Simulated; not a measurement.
Reactions of `CN[SiH2]O`.

Isolated molecules relaxed with PBE0-D4/def2-TZVP; ΔE leaves out vibrations. CCSD(T)/CBS is the MP2 limit (def2-TZVPP, def2-QZVPP) plus CCSD(T) − MP2 in def2-TZVPP, frozen cores. This one scheme is used for every species, atoms too. Functionals use def2-TZVPP. B3LYP here is the variant with VWN-RPA as its local correlation; programs differ in this. No spin–orbit coupling; open shells (•) take unrestricted orbitals. Spin–orbit coupling would lower the free atoms: a little for C, O, Si. Bonds to Ga, Ge are less sure, by a few kJ/mol each and by 10 to 20 or more in all where they break to atoms, as the def2 sets lack core-valence functions. Scalar relativity is left out up to krypton. One conformer a species, not always the lowest.

| reaction | HF/CBS(def2) (kJ/mol) | B3LYP-D4 (kJ/mol) | CCSD/CBS(def2) (kJ/mol) | ωB97M-V (kJ/mol) |
| --- | --- | --- | --- | --- |
| `CN[SiH2]O` + `[SiH3]O[SiH2][SiH3]` → `O[SiH2][SiH2]O[SiH3]` + `CN[SiH3]` | 32 | 31 | 34 | 34 |
| `CN[SiH2]O` + `OC(O)(O)O` → `CN[SiH](O)O` + `OC(O)O` | -135 | -134 | -139 | -129 |
| `CN[SiH2]O` + `C[NH][GeH3]` → `C[N]([GeH3])[SiH2]O` + CH₃NH₂ | -3 | -9 | -10 | -9 |
| `CN[SiH2]O` → `[CH3]`• + `[NH][SiH2]O`• | 252 | 383 | 394 | 405 |
| `CN[SiH2]O` + `O=[C](O)[GaH2]` → `CN[SiH2][GaH2]` + `O=C(O)O` | 84 | 86 | 92 | 87 |
| `CN[SiH2]O` → `NCO[SiH3]` | 114 | 117 | 124 | 120 |
| `CN[SiH2]O` + `[NH2][GaH][OH]` → `[NH2][GaH][O][SiH2]O` + CH₃NH₂ | -79 | -70 | -69 | -68 |
| `CN[SiH2]O` + H–F → `CN[SiH2]F` + H₂O | -59 | -52 | -52 | -51 |
| `CN[SiH2]O` + NH₃ → `CN[SiH2]N` + H₂O | 52 | 48 | 45 | 47 |
| `CN[SiH2]O` → C• + 7 H• + N• + O• + Si• | 2860 | 3965 | 3921 | 3974 |

(1) Give the CCSD(T)/CBS values in the same order. (Best estimate.)

Largest T1 diagnostic: 0.017, for `O=[C](O)[GaH2]`.

Results:

(1) The calculation gave: 34, -137, -12, 406, 94, 124, -68, -51, 45, 3970 kJ/mol.

Wall-clock times of runs on species here (2 to 14 atoms): PBE0-D4/def2-TZVPP single point (23 runs), 0.15 to 6 s each on 2 to 4 threads, plus one NVIDIA H100 GPU for one of the runs; PBE0-D4/def2-TZVP vibrational analysis (20 runs), 0.8 s to 4 min each on 2 to 4 threads, plus one NVIDIA H100 GPU for one of the runs. They ran on various AMD EPYC, Arm Neoverse and Intel Xeon processors (where recorded). Some hosts and some GPUs were shared, and the program was a development build.
